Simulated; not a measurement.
Results of a calculation; reference values are marked as such.
The molybdenum ion Mo36+, 6 electrons, occupied as 1s1.5 2s2 2p2.5 (fractional occupations, a model configuration). Code: a radial shooting solver on a logarithmic mesh with Libxc functionals. Model: Dirac Kohn-Sham, PBE, spin-unpolarised, spherical densities, point nucleus; open shells fill j = l - 1/2 first.

Unscreened Slater integrals over Kohn-Sham orbitals (cm^-1). Large and small components are both included.

\begin{tabular}{lr}
integral & value \\ \hline
F0(2p3/2,2p3/2) & 1586800 \\
F2(2p3/2,2p3/2) & 761260 \\
F0(2p3/2,2p1/2) & 1613000 \\
G2(2p3/2,2p1/2) & 756450 \\
F0(2p3/2,2s1/2) & 1453200 \\
G1(2p3/2,2s1/2) & 811490 \\
F0(2p3/2,1s1/2) & 2142000 \\
G1(2p3/2,1s1/2) & 406430 \\
F0(2p1/2,2p1/2) & 1641000 \\
F0(2p1/2,2s1/2) & 1472400 \\
G1(2p1/2,2s1/2) & 801940 \\
F0(2p1/2,1s1/2) & 2228400 \\
G1(2p1/2,1s1/2) & 422280 \\
F0(2s1/2,2s1/2) & 1369500 \\
F0(2s1/2,1s1/2) & 1931800 \\
G0(2s1/2,1s1/2) & 204070 \\
F0(1s1/2,1s1/2) & 5918900 \\
\end{tabular}

Run time: the calculation behind this took 0.06 s of wall time on one thread of Arm Neoverse N1. The host was shared with other jobs, which can slow a run.
